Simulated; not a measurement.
At+, configuration [Hg] 6p4. Calculated with a radial shooting solver on a logarithmic mesh with Libxc functionals: scalar-relativistic Kohn-Sham, r2SCAN, spin-polarised, spherical densities, finite nucleus; open shells are filled with parallel spins first (spin-orbit coupling, left out, can overturn this in heavy ions); meta-GGA in the generalised Kohn-Sham scheme; Fermi nuclear charge, rms radius 5.5391 fm.

Normalised radial functions P(r) = r R(r), r in bohr:

r	6s down
0.001082	0.0458
0.001694	0.0611
0.002673	0.0786
0.004217	0.0941
0.006601	0.0989
0.01041	0.0778
0.01643	0.0140
0.02592	-0.0868
0.04058	-0.1515
0.06402	-0.0531
0.101	0.1761
0.1581	0.1243
0.2494	-0.2647
0.3935	-0.0592
0.6209	0.4550
0.9718	-0.0911
1.533	-0.8238
2.419	-0.6095
3.786	-0.1599
5.974	-0.0111

6s down: eigenvalue -27.460 eV, 5 radial nodes at r = 0.0176, 0.0714, 0.184, 0.410, 0.931 bohr, <r> = 1.92 bohr, 90 % of the charge inside 2.78 bohr.

The run behind this took 0.26 s of wall time on one thread (processor not recorded).
